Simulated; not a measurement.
Values are calculated unless marked as measured or tabulated.
Ionisation ladder of uranium, from U2+ to U5+. Each ion is in the ground configuration listed by NIST, and IE = E(next ion) - E(this ion). Level of theory: scalar-relativistic Kohn-Sham, SCAN, spin-polarised, spherical densities, finite nucleus; open shells are filled with parallel spins first (spin-orbit coupling, left out, can overturn this in heavy ions); meta-GGA in the generalised Kohn-Sham scheme; Fermi nuclear charge, rms radius 5.8571 fm (a radial shooting solver on a logarithmic mesh with Libxc functionals).

| species | configuration | E (hartree) | IE, Delta-SCF (eV) | IE, NIST (eV) | kind | error (eV) |
|---|---|---|---|---|---|---|
| U2+ | [Rn] 5f4 | -27965.0590 | 20.103 | 19.8 | exp. | +0.303 |
| U3+ | [Rn] 5f3 | -27964.3203 | 33.187 | 37 | exp. | -3.513 |
| U4+ | [Rn] 5f2 | -27963.1007 | 47.551 | 46 | theory | +1.551 |
| U5+ | [Rn] 5f1 | -27961.3532 | 63.042 | 62 | semi-emp. | +1.042 |

Reference values: NIST Atomic Spectra Database (exp. = measured, semi-emp. = semi-empirical, theory = theoretical value adopted there). Errors are taken from the NIST values before rounding. The ionisation energy per charge of the ion left behind rises most, in proportion, at U3+ ([Rn] 5f3), from 6.701 to 8.297 eV. Against the entries that are not theoretical the mean signed error is -2.1 % and the largest -9.6 %. Open shells are spherical and high-spin; term and fine-structure splittings are not resolved. Spin-orbit splitting is averaged out at the scalar-relativistic level.

Run times: 5 timed runs behind this needed 0.28 to 0.36 s of wall time each (median 0.32 s), on one thread (processor not recorded).
